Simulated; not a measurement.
Initial-state core-level shifts of the einsteinium ion Es3+ when its valence configuration changes from [Rn] 5f10. Method: scalar-relativistic Kohn-Sham, BLYP, spin-polarised, spherical densities, point nucleus; open shells are filled with parallel spins first (spin-orbit coupling, left out, can overturn this in heavy ions); computed with a radial shooting solver on a logarithmic mesh with Libxc functionals. Shifts are changes of the shell-averaged eigenvalues in eV (positive: less bound).

| valence | 2p | 3p | 4p | 6s |
|---|---|---|---|---|
| 5f8 6d2 | -12.069 | -12.942 | -12.744 | -7.538 |
| 5f9.5 7p0.5 | -4.689 | -4.860 | -4.820 | -3.665 |
| 5f9 7s1 | -7.962 | -8.323 | -8.228 | -5.811 |
| 5f9 7p1 | -9.526 | -9.882 | -9.790 | -7.351 |
| 5f9.5 7s0.5 | -3.902 | -4.075 | -4.033 | -2.884 |
| 5f7 6d2 7s1 | -20.781 | -22.130 | -21.757 | -13.366 |
| 5f8 6d1.5 7s0.5 | -13.158 | -14.009 | -13.802 | -8.582 |
| 5f8.5 6d1 7s0.5 | -10.012 | -10.622 | -10.479 | -6.702 |
| 5f8 6d1 7p1 | -15.818 | -16.644 | -16.431 | -11.154 |

Run times: 10 timed runs behind this needed 0.51 to 0.53 s of wall time each (median 0.51 s), on one thread (processor not recorded).
